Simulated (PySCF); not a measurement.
Gas-phase equilibrium of 1 mol SF6, 34 mol O2 at 1800 K and 0.100 bar, among 22 species (S2O, SO2, SF6, O2, F2, O, S2, SF, SOF2, S6, F, FO, O3, SO, S8, SF2, S, SF3, F2O, SF4, SF5, SO3). Only gases are allowed; each row takes one source of thermochemistry for all species, and Cantera finds the minimum.

Method: PySCF energies (xtb for GFN2) plus ideal-gas RRHO corrections (1 bar). † marks an energy on the PBE0/def2-TZVP geometry and frequencies; other levels use their own. MP2 freezes the core. 6-31G* has spherical d functions here. Open shells (unrestricted) among the columns below: O2 (multiplicity 3), O (multiplicity 3, electronic degeneracy 9), F (multiplicity 2, electronic degeneracy 6), S (multiplicity 3, electronic degeneracy 9); the rest are closed-shell singlets. GFN2 has no spin-polarisation term. Spin-orbit splitting is ignored; it lowers the true energy and changes the entropy of O, F, S. MP2 isn't extrapolated to the basis-set limit. The harmonic model lacks anharmonicity and excited electronic states, which grow with temperature; levels with a mode under 35 cm⁻¹ are left out. Strong static correlation: O3.

Molecules larger than those listed are left out. Table species left out: FO2, FS2F (FSSF), SO2F2, S2F2 (SSF2).

Mole fractions:

```
thermochemistry         x O    x O2     x O3    x F  x SOF2    x SO2      x S   x SO3
------------------  -------  ------  -------  -----  ------  -------  -------  ------
GFN2-xTB            2.6e-11    0.13     0.67   0.16   0.018   0.0044   <1e-12   0.011
HF/6-31G*              0.91  4.4e-5   <1e-12  0.080  <1e-12   2.8e-9    0.013  <1e-12
MP2/def2-SVP†       0.00044    0.83  6.9e-10   0.14  0.0032    0.021   1.2e-6  4.1e-7
PBE/def2-SVP         7.6e-6    0.87   4.1e-9   0.10   0.025  0.00015  4.9e-10  8.7e-9
PBE0/def2-SVP†      0.00016    0.86  3.4e-11   0.12   0.017   0.0060   9.5e-7  2.5e-7
ωB97M-V/def2-TZVP†  0.00027    0.86  1.2e-10   0.12   0.019   0.0066  4.9e-11  1.4e-5
```
The most sensitive of these is O3: it spans a factor of 10^11.8 over these rows; at this temperature one factor of ten is RT ln 10 = 34 kJ/mol.
